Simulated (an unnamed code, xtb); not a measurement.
One start, two levels: C3H10Ga2 (intended: SMILES CC[CH]([GaH2])[GaH2]), torsions set: C1-C2-C3-Ga4 = -120 deg, H6-C1-C2-C3 = 120 deg, Ga5-C3-Ga4-H12 = 0 deg.

```xyz
15

C     -1.8255    -0.3218     0.7960
C     -0.7572     0.5009     0.1656
C      0.5311    -0.2495    -0.0616
Ga     1.9882     0.6902     0.9694
Ga     0.9541    -0.2692    -1.9931
H     -2.1016     0.1689     1.7680
H     -1.5040    -1.3540     1.0699
H     -2.7487    -0.3222     0.1533
H     -1.1279     0.8448    -0.8195
H     -0.4947     1.3788     0.7862
H      0.4620    -1.2875     0.3535
H      3.2286     1.2661     0.1387
H      2.3613     0.1836     2.3745
H     -0.0258     0.5615    -3.0021
H      1.0599    -1.7906    -2.6987
```
Charge 0, spin multiplicity 1.

With GFN2-xTB (xtb) the first stationary point (minimum) lies 26.9 kcal/mol below the start; the intended bonds are there; point group C1.

What does B3LYP (VWN5)/def2-TZVP, restricted in the unnamed code give from the same start?

The same connectivity: the first stationary point (minimum) lies 37.5 kcal/mol below the start; the intended bonds are there; point group C1.
Bonds (Å): C1–C2 1.530, C1–H6 1.093, C1–H7 1.093, C1–H8 1.095, C2–C3 1.541, C2–H9 1.094, C2–H10 1.096, C3–Ga4 1.989, C3–Ga5 1.985, C3–H11 1.100, Ga4–H12 1.575, Ga4–H13 1.576, Ga5–H14 1.578, Ga5–H15 1.575; angles (°): C2–C1–H6 111.5, C2–C1–H7 111.0, C2–C1–H8 111.2, H6–C1–H7 107.8, H6–C1–H8 107.5, H7–C1–H8 107.6, C1–C2–C3 113.6, C1–C2–H9 109.0, C1–C2–H10 108.2, C3–C2–H9 109.6, C3–C2–H10 110.7, H9–C2–H10 105.4, C2–C3–Ga4 114.0, C2–C3–Ga5 114.8 (the first ones only). The multiplicity was held at 1; other spin states were not compared, and one may lie lower. Bonds are judged by distance (1.2 times the sum of covalent radii, 1.32 for bridging hydrogen, 1.5 where pieces are held stiffly; atoms across a flat four-ring of two O, N, S or halogen bridges, and doubly bridged s-block atoms, are not joined).
